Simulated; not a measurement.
Species: Bk+. Configuration: [Rn] 5f9 7s1. Method: Dirac Kohn-Sham, BLYP, spin-unpolarised, spherical densities, finite nucleus; open shells are shared between the two j in proportion to 2j + 1; Fermi nuclear charge, rms radius 5.82 fm (estimated from 0.836 A^(1/3) + 0.57 fm); computed with a radial shooting solver on a logarithmic mesh with Libxc functionals.

Unscreened Slater integrals over Kohn-Sham orbitals (eV). Large and small components are both included.

\begin{tabular}{lr}
integral & value \\ \hline
F0(5f7/2,5f7/2) & 19.788 \\
F2(5f7/2,5f7/2) & 9.5655 \\
F4(5f7/2,5f7/2) & 6.1702 \\
F6(5f7/2,5f7/2) & 4.5048 \\
F0(5f7/2,7s1/2) & 8.5175 \\
G3(5f7/2,7s1/2) & 0.56164 \\
F0(5f7/2,5f5/2) & 20.159 \\
F2(5f7/2,5f5/2) & 9.7688 \\
F4(5f7/2,5f5/2) & 6.3093 \\
G2(5f7/2,5f5/2) & 9.7544 \\
G4(5f7/2,5f5/2) & 6.3020 \\
G6(5f7/2,5f5/2) & 4.6043 \\
F0(5f7/2,6p3/2) & 15.661 \\
F2(5f7/2,6p3/2) & 6.7778 \\
G2(5f7/2,6p3/2) & 4.5349 \\
G4(5f7/2,6p3/2) & 3.2984 \\
F0(7s1/2,7s1/2) & 6.7662 \\
F0(7s1/2,5f5/2) & 8.5486 \\
G3(7s1/2,5f5/2) & 0.51180 \\
F0(7s1/2,6p3/2) & 8.2451 \\
G1(7s1/2,6p3/2) & 1.0539 \\
F0(5f5/2,5f5/2) & 20.546 \\
F2(5f5/2,5f5/2) & 9.9916 \\
F4(5f5/2,5f5/2) & 6.4638 \\
F0(5f5/2,6p3/2) & 15.836 \\
F2(5f5/2,6p3/2) & 6.7360 \\
G2(5f5/2,6p3/2) & 4.3498 \\
G4(5f5/2,6p3/2) & 3.1889 \\
F0(6p3/2,6p3/2) & 13.899 \\
F2(6p3/2,6p3/2) & 7.5523 \\
\end{tabular}

Run time: the calculation behind this took 0.26 s on one thread of Arm Neoverse N1. The host was shared, so the time is rough.
